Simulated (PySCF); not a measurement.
## Trend along the sixth-period p block: MPb cations

PBE0 with double-zeta basis sets in PySCF, for the lowest determinant that a PBE0 search found; no spin–orbit coupling. De refers to high-spin ground-configuration atoms (the charge goes to the atom of lower measured ionisation energy or higher electron affinity, which is not always the lowest computed limit). A positive dipole points towards Pb; it is taken about the centre of mass and depends on that origin.

| M | basis | charged atom | state (unpaired electrons) | Re (Å) | ωe (cm⁻¹) | De (eV) | μ (D) |
| --- | --- | --- | --- | --- | --- | --- | --- |
| Tl | cc-pVDZ-PP | Tl+ | triplet (σ ↑, π ↑) | 3.406 | 58.7 | n/a | -1.57 |
| Pb | def2-SVP | Pb+ | quartet (σ ↑, π ↑↑) | 2.930 | 122 | 2.55 | n/a |
| Bi | cc-pVDZ-PP | Bi+ | triplet (π ↑↑) | 2.942 | 137 | n/a | 2.15 |
| At | def2-SVP | Pb+ | singlet (closed shell) | 2.775 | 173 | n/a | 4.60 |

The shortest bond is that of AtPb⁺ (2.775 Å), the longest that of TlPb⁺ (3.406 Å).

The rows differ in basis set, which adds steps of its own.

The state changes along the series, so neighbouring rows are not always alike in their bonding.

These are scalar-relativistic numbers at best; spin–orbit coupling would shift them, the dissociation energy most. States were picked by a PBE0 search and need not be the measured ground states.
